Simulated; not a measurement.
Problem. Valence configurations of Bk (all share [Rn]). Method: scalar-relativistic Kohn-Sham, BLYP, spin-polarised, spherical densities, point nucleus; open shells are filled with parallel spins first (spin-orbit coupling, left out, can overturn this in heavy ions); computed with a radial shooting solver on a logarithmic mesh with Libxc functionals. Order these by energy: 5f9 7s2; 5f9 7p2; 5f8 7s2 7p1; 5f7 6d2 7s2; 5f8 6d1 7s2; 5f9 7s1.5 7p0.5; 5f7 7s2 7p2; 5f9 7s1 7p1.

Solution. From the lowest, in eV above it: 5f9 7s2 0.000; 5f9 7s1.5 7p0.5 1.424; 5f8 6d1 7s2 1.941; 5f9 7s1 7p1 2.789; 5f8 7s2 7p1 3.420; 5f7 6d2 7s2 6.097; 5f9 7p2 6.442; 5f7 7s2 7p2 12.098. NIST lists [Rn] 5f9 7s2 as the ground configuration; this level of theory agrees among the configurations tried. The energies are those of spherical high-spin densities, not of single terms. No valid solution was reached for [Rn] 5f11; [Rn] 5f10 7s1.

Time and hardware: 10 timed runs behind this (2 unconverged or failed) lasted 0.5 to 5.6 s of wall time each (median 0.53 s), on one thread (processor not recorded).
